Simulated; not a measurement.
Task: Coulomb parameter of the 5d shell of the lutetium ion Lu+ in the model configuration [Xe] 4f14 5d1 6s1, as a second difference U = [E(n + 0.25) + E(n - 0.25) - 2 E(n)] / (0.25)^2 with all orbitals relaxed. "Bare": the charge of the atom changes with n. "Screened": the 6s shell takes up the change at fixed total charge, which measures U(5d,5d) + U(6s,6s) - 2 U(5d,6s). Method: scalar-relativistic Kohn-Sham, r2SCAN, spin-unpolarised, spherical densities, finite nucleus; meta-GGA in the generalised Kohn-Sham scheme; Fermi nuclear charge, rms radius 5.37 fm; computed with a radial shooting solver on a logarithmic mesh with Libxc functionals. Estimate both.

Result: U(bare) = 7.816 eV, U(screened by 6s) = -0.006 eV, against the Slater integral F0(5d,5d) = 9.983 eV with frozen orbitals.

Timing: 5 timed runs behind this took 0.17 to 0.18 s of wall time each (median 0.18 s), on one thread (processor not recorded).
